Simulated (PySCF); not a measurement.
# Peak assignment

Bonds (- single, = double, # triple, : aromatic): C1=C2 1.328 Å, C2-C3 1.454 Å, C3=N4 1.256 Å, N4-Si5 1.724 Å, Si5-N6 1.727 Å. C1 carries H7, H8; C2 carries H9; C3 carries H10; Si5 carries H11, H12; N6 carries H13, H14. Stereochemistry as in C=C/C=N\[SiH2]N. H8 is cis to C3; H7 is trans to C3.

Theory: GIAO PBE0/pcSseg-1 shieldings, coordinates at the GFN2-xTB level, in PySCF 2.14.0 with density-fitted response routines (single conformer, non-relativistic, one averaged value for each set of equivalent atoms, no solvent).

Referencing at the same level of theory: ¹³C (σref 186.93) and ¹H (σref 31.72) against TMS.

(1) Assign these signals to the numbered atoms. ¹³C{¹H} NMR (computed): δ 173.2 (CH), 142.9 (CH), 136.9 (CH2).

(2) Assign these signals to the numbered atoms. ¹H NMR (600 MHz, computed): δ 8.62 (d, 1H), 6.46 (m, 1H), 6.22 (m, 1H), 5.94 (m, 1H), 5.20 (s, 2H), 0.78 (br s, 2H).

Answers

(1) 
173.2 → C3, C=N carbon
142.9 → C2, alkene CH: an sp2 carbon of a C=C bond
136.9 → C1, terminal =CH2 carbon: as expected for a trigonal carbon in a double bond

(2) 
8.62 → H10, hydrogen on a C=N carbon
6.46 → H9, hydrogen on an alkene CH: olefinic region
6.22 → H7, hydrogen on a terminal =CH2 carbon: attached to an sp2 carbon and in the plane of the double bond
5.94 → H8, hydrogen on a terminal =CH2 carbon
5.20 → H11/H12, hydrogen on a silicon bonded to 2 N
0.78 → H13/H14, hydrogen on a nitrogen bonded to Si: exchangeable; this is the value without hydrogen bonding to other molecules

The OH or NH signal is concentration- and solvent-dependent in practice; the value given is the gas-phase one. Shifts are as computed. Against solution values, carbons near 30 ppm lie about +3 ppm off and those near 130 ppm about +5 ppm. Of 1309 compounds with measured shifts, 239 miss one by over three times the rms of a fit or turn the order of signals round; such compounds aren't used in these exercises. No couplings were computed; multiplicities are counted from neighbouring protons, with m where these are inequivalent, close in shift, in a saturated or five-membered ring or joined by F or P, and br s for small geminal =CH2 splittings.

Cost: the PBE0/pcSseg-1 NMR shielding run behind this (14 atoms in its input) took 38 s on one thread of Arm Neoverse N1, with a peak memory of 0.7 GiB. The host was shared with other jobs, which can slow a run.
